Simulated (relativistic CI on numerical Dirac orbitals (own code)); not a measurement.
Inner-shell lines of W52+

Calculated at this level of theory: Dirac-Coulomb-Breit CI, orbitals from a KLI potential per configuration, model QED (radiative potential, 1s self-energy scaled to tabulated hydrogen-like ionisation energies), unscaled Slater integrals (own radial code, finite nucleus).

CI space (outside the closed core 1s2 2s2 3s2 3p6): 2p⁶3d⁴, 2p⁵3d⁵, 2p⁵3d⁴4s. Levels of other configurations are missing.

The table holds the strongest lines. The upper levels have an inner-shell vacancy. Auger decay, open to those above the ionisation limit, is not computed, and radiative decays to configurations outside the model are missing too. Absolute energies can be off by a few tenths of a per cent, so close lines can change order. LS names give the leading component, which can be well under half, for lower levels too. Brackets number the levels in order of energy.

```csv
λ (Å),Upper,Lower,A (s⁻¹),gA (s⁻¹)
1.42896,2p⁵3d⁵ ³H°6 [147],2p⁶3d⁴ ³H6 [24],1.25e+15,1.63e+16
1.42829,2p⁵3d⁵ ¹G°4 [163],2p⁶3d⁴ ¹G4 [29],1.33e+15,1.20e+16
1.42815,2p⁵3d⁵ ³G°5 [150],2p⁶3d⁴ ³G5 [22],1.21e+15,1.34e+16
1.4273,2p⁵3d⁵ ¹I°6 [113],2p⁶3d⁴ ¹I6 [11],1.69e+15,2.20e+16
1.42726,2p⁵3d⁵ ³F°4 [131],2p⁶3d⁴ ³F4 [17],1.71e+15,1.54e+16
1.42723,2p⁵3d⁵ ³H°5 [110],2p⁶3d⁴ ³H5 [10],1.73e+15,1.90e+16
1.42711,2p⁵3d⁵ ³F°3 [165],2p⁶3d⁴ ³F3 [28],1.64e+15,1.15e+16
1.42635,2p⁵3d⁵ ¹F°3 [167],2p⁶3d⁴ ¹G4 [29],1.79e+15,1.25e+16
1.42629,2p⁵3d⁵ ³H°4 [68],2p⁶3d⁴ ³F4 [3],2.24e+15,2.02e+16
1.42573,2p⁵3d⁵ ³G°4 [118],2p⁶3d⁴ ³H5 [10],1.79e+15,1.61e+16
1.42568,2p⁵3d⁵ ³D°3 [173],2p⁶3d⁴ ³F4 [32],2.29e+15,1.60e+16
1.42544,2p⁵3d⁵ ³F°4 [158],2p⁶3d⁴ ³G5 [22],2.01e+15,1.81e+16
1.42496,2p⁵3d⁵ ³G°5 [123],2p⁶3d⁴ ¹I6 [11],1.47e+15,1.62e+16
1.42476,2p⁵3d⁵ ³G°5 [160],2p⁶3d⁴ ³H6 [24],2.37e+15,2.61e+16
1.42431,2p⁵3d⁵ ³D°3 [157],2p⁶3d⁴ ⁵D4 [20],1.67e+15,1.17e+16
1.24489,2p⁵3d⁵ ³F°4 [224],2p⁶3d⁴ ¹G4 [29],1.32e+15,1.19e+16
1.24483,2p⁵3d⁵ ³H°6 [213],2p⁶3d⁴ ³H6 [24],1.49e+15,1.94e+16
1.24473,2p⁵3d⁵ ³G°5 [239],2p⁶3d⁴ ³F4 [32],1.24e+15,1.37e+16
1.24425,2p⁵3d⁵ ³G°5 [188],2p⁶3d⁴ ¹I6 [11],1.52e+15,1.67e+16
1.24416,2p⁵3d⁵ ³F°4 [241],2p⁶3d⁴ ³F4 [32],1.27e+15,1.14e+16
```

Cost: the calculation behind this took 1 s (wall time) on one thread (processor not recorded).
